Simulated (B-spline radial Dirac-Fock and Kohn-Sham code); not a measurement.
In the model described below, an M2 (3p1/2) vacancy in the free rutherfordium atom, configuration [Rn] 5f14 6d2 7s2 (predicted ground configuration), lives for 0.038 fs, which corresponds to a natural width of 17.2 eV. Out of 1000 such holes, about 15 decay by emitting a photon, 867 by a Coster-Kronig transition that moves the hole within the M shell, and the rest by ordinary Auger emission. The strongest X-ray line is M2-N4 at 6488.9 eV, with 41 % of the radiative rate. The strongest electron group is M2-M4N7 near 1655 eV, with 25 % of the non-radiative rate. The Coster-Kronig yields by final subshell (the deeper hole where both stay in the shell) are M3 0.106, M4 0.655, M5 0.106. Independent-particle models tend to overestimate Coster-Kronig rates.

Level of theory: a relativistic independent-particle model: LDA orbitals of the hole state, radiative multipoles to third order, Auger rates from the Coulomb interaction with a continuum orbital, Dirac-Fock energies; a radial finite-basis atomic code.

Values without a named source are computed, but for edge energies of neutral atoms, which are taken from tables.
